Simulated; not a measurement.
Two members of one family ([Cu(II)A2B2]), computed with an electronic-structure code in the gas phase. The two geometries come from different levels. HOMO and LUMO are taken over both spins. Binding counts from free atoms in the multiplicity of their measured ground term, without zero-point energy. Sets without diffuse functions give affinities that are too small. The spins of the ions were chosen, not always searched. Names give formal oxidation states. A dash marks a value that wasn't run or was left out as unsound. The structures are stationary points that may keep the symmetry of their start. Remarks come from the PBE and PBE0 runs and from stability tests at other levels; not every state was tested. A HOMO above zero means that the electron is unbound at that level and held by the basis, or that self-interaction error raises the level; the energy of removing that electron tells which. HOMO above LUMO (over both spins in singlets and doublets, within one spin in higher multiplets; at PBE or PBE0), or a gap under 0.15 eV within one spin, warns that the state may not be the lowest or that an electron is smeared out.

First: Cu(NH3)2(NCS)2 (doublet, charge 0, r2SCAN-D4/def2-SVP geometry; oxidised ion triplet, reduced ion singlet).

```xyz
15

Cu    0.0747    0.1198   -0.1457
N     0.6455   -0.3342   -2.1266
H     1.6114   -0.6214   -2.2960
H     0.4025    0.3345   -2.8605
H     0.0515   -1.1564   -2.2666
N     0.5135    2.1850   -0.1422
H     0.6389    2.3080    0.8666
H    -0.2125    2.8386   -0.4439
H     1.3841    2.4846   -0.5861
N     0.5968    0.0142    1.6995
C     0.3032   -0.6572    2.6511
S    -0.0501   -1.5325    3.9436
N    -1.3335   -1.1828   -0.2637
C    -1.9113   -1.9107    0.4965
S    -2.7146   -2.8893    1.4740
```

```csv
level,HOMO (eV),LUMO (eV),gap (eV),vertical IE (eV),vertical EA (eV),binding per atom (eV)
LDA (SPW92)/def2-TZVP,-4.90,-4.48,0.43,7.55,1.99,4.55
PBE-D4/def2-SVP,-4.47,-3.91,0.57,–,–,4.08
PBE-D4/def2-TZVP,-4.76,-4.19,0.57,7.34,1.74,4.02
r2SCAN-D4/def2-TZVP,-5.04,-4.15,0.89,–,–,3.86
PBE0-D4/def2-TZVP,-5.90,-3.42,2.48,7.60,1.91,3.83
```

Metal–donor distances: 4 × N 1.92 to 2.11 Å. Remarks: gap within one spin near zero at PBE or PBE0 (+1 triplet), HOMO above zero (-1 singlet).

Second: trans-Cu(OH)2(SMe2)2 (doublet, charge 0, PBE-D4/def2-SVP geometry; oxidised ion singlet, reduced ion singlet).

Cartesian coordinates in Å:
```
Cu -0.0839 0.0500 -0.0461
O 0.9542 1.5307 -0.5125
H 1.0012 2.1765 0.2154
S -0.5828 0.8893 2.2551
C -0.2599 -0.7134 3.0587
C -2.3871 0.7570 2.0376
H -0.6112 -1.4906 2.3439
H -0.7764 -0.7587 4.0378
H 0.8333 -0.7822 3.2132
H -2.5686 -0.1517 1.4243
H -2.8860 0.7131 3.0267
H -2.7135 1.6666 1.4982
O -1.2398 -1.3610 0.3561
H -1.2140 -2.0506 -0.3314
S 0.7278 -0.9756 -2.1763
C 2.4816 -0.6085 -1.8446
C 0.3008 0.4839 -3.1778
H 2.4952 0.3700 -1.3142
H 3.0529 -0.5965 -2.7929
H 2.8624 -1.4167 -1.1923
H 0.5113 1.3762 -2.5483
H 0.8820 0.4801 -4.1223
H -0.7795 0.4122 -3.4084
```

Q: Estimate the same table for the second.

A: 
```tsv
level	HOMO (eV)	LUMO (eV)	gap (eV)	vertical IE (eV)	vertical EA (eV)	binding per atom (eV)
LDA (SPW92)/def2-TZVP	-4.25	-3.72	0.53	–	–	4.18
PBE-D4/def2-SVP	-3.90	-3.17	0.73	–	–	3.74
PBE-D4/def2-TZVP	-4.13	-3.40	0.73	6.61	0.76	3.70
r2SCAN-D4/def2-TZVP	-4.49	-3.24	1.25	–	–	3.65
PBE0-D4/def2-TZVP	-5.85	-2.25	3.60	7.36	0.68	3.62
```

Metal–donor distances: 2 × O 1.87 Å, 2 × S 2.50 Å. Remarks: HOMO above zero (-1 singlet).

Timing: 22 timed runs behind this (inputs of 15 to 23 atoms) needed 3.7 s to 3 min of wall time each (median 8.8 s), on 2 to 4 threads of AMD EPYC 7R13 or Arm Neoverse V2, plus one NVIDIA H100 GPU for 10 of the runs. Of these: PBE-D4/def2-TZVP single point (6 runs, 15 to 23 atoms), 6 to 16 s each on 2 to 4 threads, plus one NVIDIA H100 GPU for 3 of the runs; PBE-D4/def2-SVP single point (2 runs, 15 to 23 atoms), 6.5 to 11 s each on 2 to 4 threads, plus one NVIDIA H100 GPU for one of the runs; PBE0-D4/def2-TZVP single point (6 runs, 15 to 23 atoms), 7 s to 3 min each on 2 to 4 threads, plus one NVIDIA H100 GPU for 3 of the runs; PBE-D4/def2-SVP relaxation (23 atoms), 16 s on one NVIDIA H100 GPU, with 2 threads; r2SCAN-D4/def2-TZVP single point (2 runs, 15 to 23 atoms), 6 to 33 s each on 2 to 4 threads, plus one NVIDIA H100 GPU for one of the runs; r2SCAN-D4/def2-SVP relaxation (15 atoms), 2.1 min on 4 threads. Each time covers all that its run computed. The hosts and some GPUs were shared, so the times are rough. The program was a development build.
